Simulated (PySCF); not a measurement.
NICS in isomers of C10H8O.

Probes without a nucleus sit at each ring's centroid and 1 Å off its mean plane on both sides; NICS is minus the shielding there, NICSzz its component along the normal. Level: GIAO PBE0/pcSseg-1 (PySCF, non-relativistic, gas phase) on the GFN2-xTB geometries, one conformer each. Atom numbers follow the mapped SMILES.

Question: Order these rings by mean NICS(1)zz, lowest (most negative) first (ppm).
A. ring C3–C4–C5–C10 in `[CH:1]#[C:2][C:3]1=[CH:4]/[C:5](=[CH:6]/[C:7]([CH3:8])=[O:9])[C:10]1=[CH2:11]`
B. ring C7–C8–C9–C10–O11 in `[CH3:1][C:2]#[C:3][C:4]#[C:5][CH2:6][c:7]1[cH:8][cH:9][cH:10][o:11]1`
C. ring C5–C6–C7–C8–O9 in `[cH:1]1[cH:2][cH:3][c:4](-[c:5]2[cH:6][cH:7][cH:8][o:9]2)[cH:10][cH:11]1`
D. ring C5–C6–C7–C8–O9 in `[CH:1]1=[CH:2][C@@H:3]2[C:4]([c:5]3[cH:6][cH:7][cH:8][o:9]3)=[CH:10][C@H:11]12`

Answer: B (-26.6), D (-24.9), C (-22.9), A (6.6).

```
                        SMILES                                                    ring  NICS(0)  NICS(1)  NICS(1)zz   HOMA  rms pucker (Å)  ring atoms with four or more neighbours
               CC#CC#CCc1ccco1       5-membered ring with O; formal bonds all aromatic    -12.1    -10.3      -26.6   0.46            0.00                                        0
C1=C[C@@H]2C(c3ccco3)=C[C@H]12       5-membered ring with O; formal bonds all aromatic    -11.2     -9.9      -24.9   0.50            0.00                                        0
            c1ccc(-c2ccco2)cc1       5-membered ring with O; formal bonds all aromatic    -10.2     -9.2      -22.9   0.49            0.00                                        0
      C#CC1=C/C(=C/C(C)=O)C1=C  4-membered carbocycle; formal bonds 1 double, 3 single      5.5     -1.5        6.6  -0.72            0.00                                        0
```

NICS(0) gives the same order. The isotropic NICS(1) gives the same order. Over the 4 rings with a HOMA value its correlation coefficient with NICS(1)zz is -0.99. HOMA uses Krygowski's 1993 parameters. NICS(1) and NICS(1)zz are means over the two faces.

Time and hardware: 4 timed runs behind this (PBE0/pcSseg-1 NMR shielding; inputs of 19 atoms) took 45 s to 1.8 min of wall time each, on one thread of Arm Neoverse V1 or Intel Xeon Platinum 8488C (where recorded). Some hosts were shared, so the times are rough.
